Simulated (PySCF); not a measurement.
Computed properties of C2HCl2, SMILES Cl[C]=CCl

C2HCl2, SMILES Cl[C]=CCl (connectivity only; charge and spin as stated), charge +1, multiplicity 1. Geometry optimised at B3LYP-D3(BJ)/def2-SVP. The spin state was assumed, not searched. The isomer is the one that the SMILES or the coordinates give; other isomers of the formula were not compared. Other conformers were not sampled. All values are computed for the isolated molecule unless a solvent is named; none is compared with measurement here.

**Structure.** The optimised structure has Cs symmetry. All 9 harmonic modes at B3LYP-D3(BJ)/def2-SVP (PySCF) are real, so it is a minimum. With heavy atoms numbered as in [Cl:1][C:2]=[CH:3][Cl:4], the shortest bond between them is C2–C3 at 1.301 Å and the longest C3–Cl4 at 1.709 Å.

**Vibrations.** The strongest infrared lines (harmonic, unscaled, degenerate partners summed) lie at 3090 cm⁻¹ (138 km/mol, H 92 %), 1844 cm⁻¹ (100 km/mol, C 97 %), 897 cm⁻¹ (82 km/mol, C 54 %, Cl 27 %, H 19 %). The softest mode is at 88 cm⁻¹ and the zero-point energy is 13.2 kcal/mol.

**Electronic structure.** HF/def2-TZVPD (PySCF) places the frontier levels at -16.73 and -6.04 eV, a gap of 10.69 eV and a mean polarisability of 47.0 bohr³.

**Excitations.** TDA-PBE0/def2-SVPD (PySCF) has S1 at 1.65 eV (752 nm, f = 0.000, dark); the most intense of the 10 singlets computed lies at 7.54 eV (f = 0.50). T1 (TDA) is at 1.09 eV, 0.56 eV under S1.

**NMR.** GIAO shifts at B3LYP/pcSseg-2 (PySCF) (non-relativistic, atoms alike by connectivity averaged): ¹³C from 109.7 to 459.1 ppm against TMS; ¹H at 10.6 ppm against TMS. Without spin–orbit terms, shifts of atoms bonded to Cl or Br come out too high.
